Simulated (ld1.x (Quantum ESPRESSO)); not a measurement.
Debugging a pseudopotential input (iridium, ld1.x (Quantum ESPRESSO) 7.5)

Command:

```bash
ld1.x < Ir.in > Ir.out
```

Input:

```
&input
   title='Ir', zed=77., rel=1, dft='PZ', iswitch=3,
   config='[Ar] 4f13.5 5d7.5 6s2 6p0',
   nld=4, rlderiv=1.90, eminld=-9.0, emaxld=5.0, deld=0.04
 /
 &inputp
   pseudotype=1, tm=.true., lloc=1,
   nlcc=.true.,
   file_pseudopw='Ir.pp', file_wfcaegen='ae.wfc', file_wfcncgen='nc.wfc'
 /
4
5S  1  0   2.00   0.00  1.00  1.00  0.0
5D  3  2   7.50   0.00  1.75  1.75  0.0
4F  4  3  13.50   0.00  0.90  0.90  0.0
5P  2  1   6.00   0.00  1.70  1.70  0.0
 &test
   configts(1)='4f13.5 5s2 5p6 5d7.5 6s2 6p0'
 /
```

This is an input that runs to its end, with one change: core typed as [Ar] in place of [Xe]. The unchanged file is no sound one. A Bessel basis up to 400 Ry misses an occupied level by 0.11 Ry, so cutoffs and ghosts were not judged. ld1.x takes every shell without a wave as core, so the model core holds the 6s electrons as well and exchange and correlation see them twice. This cancels in the reference configuration, but the file is broken for other ones, and its errors say nothing about a proper core correction.

Q: How does the run end?

A: The program refuses the input: "ld1_setup: all electron wfc corresponding to pseudo-state 5S not found".

```
Program LD1 v.7.5

 %%%%%%%%%%%%%%%%%%%%%%%%%%%%%%%%%%%%%%%%%%%%%%%%%%%%%%%%%%%%%%%%%%%%%%%%%%%%%%
     Error in routine ld1_setup (1):
     all electron wfc corresponding to pseudo-state 5S not found
 %%%%%%%%%%%%%%%%%%%%%%%%%%%%%%%%%%%%%%%%%%%%%%%%%%%%%%%%%%%%%%%%%%%%%%%%%%%%%%

     stopping ...
```
